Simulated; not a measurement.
Series: H-ended zinc-blende III-V and SiC nanodots of 26 atoms. Isolated molecules, 0 K electronic values unless said otherwise. Each species was relaxed from one start; no search for lower structures was made at this level. In the def2 sets, heavy atoms carry core potentials.

The numbers are results of an electronic-structure code with PBE0-D3(BJ)/def2-SVP // PBE-D3(BJ)/def2-SVP, not measurements. All candidates: neutral, multiplicity 1.

- LUMO: -0.20 eV
- dipole moment: 11.78 D
- HOMO–LUMO gap: 6.56 eV

Problem. Identify which member has these values.
(A) Ga13P13H30 nanodot
(B) In13P13H30 nanodot
(C) B13N13H30 nanodot
(D) Al13N13H30 nanodot

Solution. C, B13N13H30 nanodot. The others give In13P13H30 nanodot: -1.80 eV, 8.88 D, 4.93 eV; Al13N13H30 nanodot: -0.64 eV, 11.71 D, 6.54 eV; Ga13P13H30 nanodot: -1.36 eV, 9.72 D, 5.58 eV
